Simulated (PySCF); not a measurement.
Species: C6H4O.
Structure used (GFN2-xTB), in Å, numbered top down from 1:
```
atom  x, y, z in Å
C1    -2.4731   -2.8563    0.0518
C2    -1.7143   -1.9282   -0.0740
C3    -0.8617   -0.8837   -0.2134
C4    -0.0944    0.0497   -0.3139
C5     0.8039    1.1546   -0.4772
C6     1.5021    1.5405    0.8044
O7     0.9743    1.7081   -1.5369
H8    -3.1341   -3.6638    0.1559
H9     2.0711    0.6918    1.1805
H10    0.7635    1.8093    1.5579
H11    2.1679    2.3807    0.6238
```

The closed-shell ground state was solved at several levels (PySCF, density fitting, gas phase, non-relativistic).

```
         level  basis functions  total energy (Eh)  HOMO (eV)  LUMO (eV)  gap (eV)  dipole (D)
PBE0/def2-SVPD              175          -305.5528      -7.86      -2.45      5.41        3.41
   B3LYP/pcJ-1              229          -306.1475      -7.57      -2.56      5.01        3.32
```

(1) What might PBE0/pcSseg-1 (139 basis functions) give for the same quantities?

(2) Over all these levels, which gives the widest orbital gap and which the narrowest?

(3) How far do the dipole and the HOMO energy spread over the levels?

Results:

(1) Total energy -305.7315 Eh, HOMO -7.84 eV, LUMO -2.39 eV, gap 5.45 eV, dipole 3.33 D.

(2) PBE0/pcSseg-1 (global hybrid, 25 % exact exchange) has the widest, 5.45 eV, and B3LYP/pcJ-1 (global hybrid, 20 % exact exchange) the narrowest, 5.01 eV. Functional and basis both differ between the two, so the spread mixes both effects.

(3) The dipole runs from 3.32 to 3.41 D (mean 3.35 D) and the HOMO from -7.86 to -7.57 eV.

Wall-clock times with 11 atoms in the input: PBE0/pcSseg-1 NMR shielding, 17 s; TDDFT PBE0/def2-SVPD, 25 s; B3LYP/pcJ-1 indirect spin-spin coupling, 38 s. They ran on one thread of Arm Neoverse N1. This isn't a like-for-like benchmark. The hosts were shared with other jobs.
